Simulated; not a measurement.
Results of a calculation; reference values are marked as such.
Delta-SCF ionisation energy (eV) across the periodic table, ions of charge +4 in their NIST ground configurations, period by period with the f blocks last; some elements are not shown. Code: a radial shooting solver on a logarithmic mesh with Libxc functionals. Model: Dirac Kohn-Sham, PBE, spin-unpolarised, spherical densities, finite nucleus; open shells fill j = l - 1/2 first; Fermi nuclear charge, rms radius of each element as measured or else 0.836 A^(1/3) + 0.57 fm.

C 399.51  N 97.107  O 114.28  F 113.67  Ne 124.71
Mg 146.20  Al 156.99  Si 167.80  P 65.060  S 73.242  Cl 67.209  Ar 73.826
K 80.017  Ca 86.495  Sc 92.984  Ti 99.502  V 65.282  Cr 68.442  Mn 71.511  Fe 74.498  Co 77.167  Ni 79.990  Cu 82.752  Zn 85.458  Ga 88.113  Ge 90.719  As 63.502  Se 68.570  Br 59.294  Kr 63.853
Rb 67.183  Sr 71.562  Zr 80.292  Nb 50.445  Mo 53.635  Tc 56.747  Ru 59.798  Rh 62.262  Pd 65.185  Ag 68.072  Cd 70.929  In 73.758  Sn 76.565  Sb 55.418  Te 59.090  I 51.156  Xe 54.607
Cs 55.861  Ba 59.119  Lu 68.331  Hf 68.754  Ta 48.082  W 50.631  Re 53.166  Os 55.684  Ir 56.607  Pt 59.041  Au 61.455  Hg 63.850  Tl 66.230  Pb 68.596  Bi 56.500  Po 59.612  At 50.541  Rn 53.509
Fr 50.555  Ra 53.273  Lr 62.606  Rf 63.803  Db 44.821  Sg 47.034  Bh 49.231  Hs 51.410
La 62.348  Ce 65.561  Pr 59.093  Nd 68.109  Pm 69.318  Sm 62.745  Eu 71.640  Gd 72.763  Tb 73.879  Dy 74.978  Ho 76.061  Er 77.132  Tm 78.190  Yb 79.239
Ac 55.954  Th 58.605  Pa 45.629  U 47.601  Np 49.470  Pu 51.253  Am 52.960  Cm 54.598  Bk 54.501  Cf 55.975  Es 57.395  Fm 58.765  Md 60.089  No 61.368

Spin polarisation and multiplet splitting are left out, so open shells lie too high by an amount that depends on their filling.

Cost: 202 timed runs behind this needed 0.02 to 2.6 s of wall time each (median 0.11 s), on one thread (processor not recorded).
